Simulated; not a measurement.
# Errors in the atomisation enthalpy at 298 K

10 molecules holding an element past argon; the atomisation enthalpy at 298 K in kJ/mol, computed less measured. Shapes, held fixed at every level: PBE0-D4/def2-TZVP. Flexible molecules stand in one conformer, not always the lowest. Thermal terms are harmonic and unscaled (PBE0-D4/def2-TZVP); the spin-orbit lowering of the free atoms is taken from their spectra. Programs: an electronic-structure code. Measured values: Active Thermochemical Tables, CRC Handbook of Chemistry and Physics, NIST-JANAF tables.

Levels: A = PBE-D4/def2-TZVPP; B = MP2/def2-TZVPP; C = CCSD/def2-TZVPP.

```json
{"molecule": "I2 (iodine)", "from tabulated heats": "151", "A": "+7", "B": "-17", "C": "-52"}
{"molecule": "AsF3 (arsenic trifluoride)", "from tabulated heats": "1326", "A": "+91", "B": "+41", "C": "-83"}
{"molecule": "BBrF2 (SMILES FB(F)Br)", "from tabulated heats": "1661", "A": "+57", "B": "+54", "C": "-79"}
{"molecule": "SbBr3 (SMILES [Br][Sb]([Br])[Br])", "from tabulated heats": "792", "A": "+58", "B": "-24", "C": "-104"}
{"molecule": "CBr3F (tribromofluoromethane)", "from tabulated heats": "1264", "A": "+100", "B": "+37", "C": "-124"}
{"molecule": "CH2Br2 (dibromomethane)", "from tabulated heats": "1373", "A": "+43", "B": "-3", "C": "-72"}
{"molecule": "CH3I (SMILES CI)", "from tabulated heats": "1463", "A": "+17", "B": "-26", "C": "-59"}
{"molecule": "GeH4 (germane)", "from tabulated heats": "1153", "A": "-14", "B": "-25", "C": "+10"}
{"molecule": "SiHI3 (triiodosilane)", "from tabulated heats": "1063", "A": "+28", "B": "+23", "C": "-79"}
{"molecule": "C3H6I2 (1,2-diiodopropane)", "from tabulated heats": "3637", "A": "+81", "B": "-25", "C": "-162"}
```

Q: Sum up the errors.

A: 
| level | kind | mean error | mean absolute error | worst case |
| --- | --- | --- | --- | --- |
| PBE-D4/def2-TZVPP | GGA | +46.8 | 49.6 | CBr3F |
| MP2/def2-TZVPP | perturbation theory | +3.5 | 27.5 | BBrF2 |
| CCSD/def2-TZVPP | coupled cluster or CI | -80.4 | 82.4 | C3H6I2 |

On this set MP2/def2-TZVPP has the smallest mean absolute error and CCSD/def2-TZVPP the largest. PBE-D4/def2-TZVPP is too high in 9 of 10; CCSD/def2-TZVPP is too low in 9 of 10. The heats of SbBr3 (antimony bromide), C3H6I2 (1,2-diiodopropane) come from older tables and can be uncertain by 10 kJ/mol or more. The molecules' own spin-orbit lowering is left out, so errors for iodides read a little too negative. Heats of the atoms come from ATcT where it has them, that of boron, 570 kJ/mol, from recent work. The tabulated values of AsF3, BBrF2, SiHI3 are in doubt (older tables, estimates, or at odds with other calculations) and kept here. Over the 7 molecules whose values aren't doubted the mean absolute errors are A 45.7; B 22.4; C 83.3. Correlated wave functions converge slowly with the basis. CCSD also lacks the triples, which bind further. For atoms past krypton def2 sets carry core potentials with scalar relativity. Relativity is left out for As, Br, Ge. Outer-core shells of As, Br, Ge, I, Sb are correlated, in sets that cover them unevenly. The set is small.

Run times: 30 timed runs behind this (inputs of 2 to 11 atoms) took 0.65 s to 3.2 min of wall time each (median 7.5 s), on 2 to 4 threads of various AMD EPYC, Arm Neoverse and Intel Xeon processors (where recorded), plus one NVIDIA H100 GPU for 3 of the runs. For example: PBE-D4/def2-TZVPP single point (10 runs), 0.65 to 4.9 s each on 2 to 4 threads, plus one NVIDIA H100 GPU for one of the runs; PBE0-D4/def2-TZVP vibrational analysis (10 runs), 3.5 s to 2.3 min each on 2 to 4 threads, plus one NVIDIA H100 GPU for one of the runs. Launch command of the longest: `dft run in.yaml --threads 4 --pin off --events-out ev --progress --plain --max-ram 10444MiB`. This isn't a like-for-like benchmark. Some hosts and some GPUs were shared, and the program was a development build.
